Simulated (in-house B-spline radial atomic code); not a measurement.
## Cm⁶⁺: [Rn] 5f4

Method: Dirac-Kohn-Sham B3LYP, spherical fractional occupations, exact exchange averaged over the configuration, Fermi nucleus of rms radius 5.81532 fm. Calculated with an all-electron radial atomic-structure program (B-spline basis).

Z_r = [3n² - l(l+1)]/(2<r>); Z_e = n√(-2ε); the last column is Slater's effective charge. Values are occupation-weighted means over j. An effective charge above Z reflects the relativistic contraction of the inner shells.

```
shell  electrons   ε (eV)  <r> (bohr)     Z_r    Z_e  Slater
   1s          2  -128610     0.01281  117.10  97.22   95.70
   2s          2   -24525      0.0529  113.42  84.91   91.85
   2p          6   -20547     0.04974  100.52  77.72   91.85
   3s          2  -6356.8       0.138   97.85  64.85   84.75
   3p          6  -5240.6      0.1421   87.96  58.88   84.75
   3d         10  -4140.5      0.1312   80.05  52.33   74.85
   4s          2  -1731.4      0.2986   80.36  45.12   68.25
   4p          6  -1360.2       0.321   71.66  39.99   68.25
   4d         10  -951.96       0.335   62.69  33.46   56.85
   4f         14   -556.8      0.3277   54.92  25.59   45.45
   5s          2  -459.21      0.6134   61.14  29.05   38.35
   5p          6  -338.95      0.6854   53.25  24.96   38.35
   5d         10  -202.12      0.7966   43.31  19.27   24.85
   6s          2  -129.35       1.288   41.92  18.50   14.85
   6p          6  -95.744       1.511   35.08  15.92   14.85
   5f          4   -82.21        1.07   29.44  12.29   16.95
```

The least bound orbital is 5f7/2 at -81.47 eV, while the most diffuse is 6p3/2 (<r> = 1.569 bohr against 1.078 bohr): energy order and size order differ.

Spin-orbit splittings of the orbital energies (j = l + 1/2 above j = l - 1/2 when positive): 2p 4740 eV, 3p 1107 eV, 3d 218.6 eV, 4p 295.6 eV, 4d 53.63 eV, 4f 14.45 eV, 5p 74.23 eV, 5d 11.33 eV, 6p 15.28 eV, 5f 1.723 eV.

For the 1s electron the small component carries 14.1 % of the norm, the zero-frequency Breit interaction raises the level by 594.2 eV, self-energy by 417.6 eV, and vacuum polarisation lowers it by 111.1 eV.

The calculation behind this took 5.9 s on one thread (processor not recorded).
